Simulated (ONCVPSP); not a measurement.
Pseudopotential generation for uranium (U): ONCV, revPBE, scalar-relativistic.

- Element: uranium
- Generator: ONCVPSP 4.0.1
- Type: optimised norm-conserving Vanderbilt (ONCV)
- Functional: revPBE
- Relativity: scalar-relativistic
- Frozen core: [Xe] 4f14 5d10
- Valence charge: 14
- Reference configuration: 5f3 6s2 6p6 6d1 (charge +2)
- Partial waves: 6s: rc 2.10 bohr, ncon 4, nbas 8, qcut 4.9 1/bohr, 1 projector; 6p: rc 1.95 bohr, ncon 5, nbas 8, qcut 4 1/bohr, 2 projectors, debl 0.5 Ha; 6d: rc 3.35 bohr, ncon 4, nbas 9, qcut 3.9 1/bohr, 3 projectors, debl 3.9 Ha; 5f: rc 1.80 bohr, ncon 5, nbas 10, qcut 8.9 1/bohr, 1 projector
- Local potential: polynomial inside 1.75 bohr (lpopt 5, dvloc0 3 Ha)
- Core correction: none

In the p channel the program set the typed energies aside and used -1.332, 0.250 Ha.

All-electron outer shells of the reference configuration (revPBE, scalar-relativistic, ld1.x):

```csv
shell,level (eV),outermost node (bohr),outermost maximum (bohr)
6s,-60.90,0.78,1.35
6p,-36.23,0.89,1.61
5f,-16.27,0.44,1.05
6d,-14.08,1.07,2.26
```

Calculated quality:

| Item | Value |
| --- | --- |
| Cutoffs needed | 41 Ha and 50 Ha (the cutoffs (Ha) at which the residual kinetic energy of the hardest occupied pseudo-wave falls to 1 and 0.1 mHa per electron) |
| Ghost test | no bound ghost flagged; GHOST(+) flagged for d at 106.9 eV, d at 185.2 eV, d at 573.8 eV |
| Largest excitation error | +235 meV (all-electron minus pseudo) for 5f3 6s2 6p6 6d0 7s2, out of 4 test configurations |

Generation and tests took about 4.8 s on one core of a shared server CPU.
